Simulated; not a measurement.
`F[B]([AlH2])[SiH3]`. Charge 0, multiplicity 1.

```json
{"atom": "F1", "x (Å)": "0.8433", "y (Å)": "-1.8481", "z (Å)": "-0.7851"}
{"atom": "B2", "x (Å)": "0.3974", "y (Å)": "-0.6670", "z (Å)": "-0.3607"}
{"atom": "Al3", "x (Å)": "1.2907", "y (Å)": "1.1588", "z (Å)": "-1.1213"}
{"atom": "Si4", "x (Å)": "-1.1350", "y (Å)": "-0.6459", "z (Å)": "1.0006"}
{"atom": "H5", "x (Å)": "2.5299", "y (Å)": "1.8266", "z (Å)": "-0.3769"}
{"atom": "H6", "x (Å)": "0.6735", "y (Å)": "1.9069", "z (Å)": "-2.3841"}
{"atom": "H7", "x (Å)": "-2.3048", "y (Å)": "0.0219", "z (Å)": "0.3564"}
{"atom": "H8", "x (Å)": "-1.5654", "y (Å)": "-1.9723", "z (Å)": "1.5236"}
{"atom": "H9", "x (Å)": "-0.7296", "y (Å)": "0.2191", "z (Å)": "2.1476"}
```

Q: What are the harmonic wavenumbers in cm⁻¹ at PBE0-D4/def2-TZVP (finite differences of forces, unscaled)? (Estimate.)

A: the program gave: 29, 99, 103, 223, 227, 368, 380, 467, 578, 608, 728, 792, 885, 931, 934, 1253, 1896, 1905, 2191, 2195, 2213.

Q: Is this a minimum?

A: Yes, all 21 modes are real.

Q: Give the ideal-gas thermochemistry at 298.15 K and 1 bar (rigid rotor, harmonic oscillator; point group C1, symmetry number 1).

A: Zero-point energy 113.7 kJ/mol; H(298) − E = 136.7 kJ/mol; entropy 367.8 J/(mol·K), of which translation 165.0, rotation 113.6, vibration 89.2; G(298) − E = 27.0 kJ/mol. Modes under 100 cm⁻¹ are hindered rotations or soft bends, so the harmonic entropy is rough.

Q: And at 400, 500, 600, 800 and 1000 K?

A: 
| T (K) | H − E (kJ/mol) | S (J/mol/K) | G − E (kJ/mol) |
| --- | --- | --- | --- |
| 400 | 149.1 | 403.4 | -12.3 |
| 500 | 162.7 | 433.7 | -54.2 |
| 600 | 177.5 | 460.6 | -98.9 |
| 800 | 209.6 | 506.7 | -195.8 |
| 1000 | 244.3 | 545.4 | -301.1 |

Q: Rotational constants (cm⁻¹)?

A: 0.1808, 0.07526, 0.05547.

Wall times of runs on this molecule (9 atoms): PBE0-D4/def2-TZVP relaxation, 95 s; PBE0-D4/def2-TZVP vibrational analysis, 2.2 min. They ran on 2 threads of Arm Neoverse V1. The hosts were shared with other jobs. The program was a development build.
